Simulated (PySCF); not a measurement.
Bonds: In1-Cl2, In1-Cl3, In1-N4, In1-N9, N4-C5, N4-In6, In6-Cl7, In6-Cl8, In6-N9, N9-C10. N4 carries H11; C5 carries H12, H13, H14; N9 carries H15; C10 carries H16, H17, H18.

How the numbers were obtained: GIAO B3LYP/pcSseg-1 (def2-TZVP on In) shieldings, geometry from PBE0-D3(BJ)/def2-SVP, in PySCF 2.14 (scalar relativity only through the core potential, fast rotation and ring inversion assumed for equivalent nuclei, one conformer, in vacuum).

δ = σ(ref) − σ, references computed at the same level: 13C (179.24 ppm) and 1H (31.38 ppm) vs TMS; 35Cl (930.46 ppm) against HCl; 15N (263.54 ppm) vs NH3.

```
                  atoms  nucleus  count  δ (ppm)
        Cl2/Cl3/Cl7/Cl8     35Cl      4      -61
H12/H13/H14/H16/H17/H18       1H      6     2.84
                 C5/C10      13C      2        ?
                  N4/N9      15N      2        ?
                H11/H15       1H      2     1.50
```

Question: Complete the table.

Answer: 
- C5/C10: 35.0 ppm, carbon bonded to N, 3 H
- N4/N9: 72.5 ppm, nitrogen bonded to C, 2 In, H

In is described by an effective core potential, so it has no shielding of its own here; spin–orbit effects on the atoms bonded to it, which can be large, are absent, and the values of these neighbours are rough. The OH or NH signal is concentration- and solvent-dependent in practice; the value given is the gas-phase one. Shifts are as computed, not scaled to solution data. Of 1309 compounds with measured shifts, 239 miss one by over three times the rms of a fit or turn the order of signals round; such compounds aren't used in these exercises. The averaged Cl atoms aren't alike in the static structure (σ from 971 to 1013 ppm); the average presumes fast exchange among these sites. Experimental scales use liquid or dissolved standards, which lie at an offset from isolated NH3 (liquid NH3: subtract about 20 ppm).

Time and hardware: the B3LYP/pcSseg-1 In:def2-TZVP NMR shielding run behind this (18 atoms in its input) needed 1.8 min of wall time on one thread of Arm Neoverse V2, with a peak memory of 1.7 GiB. The host was shared with other jobs, which can slow a run.
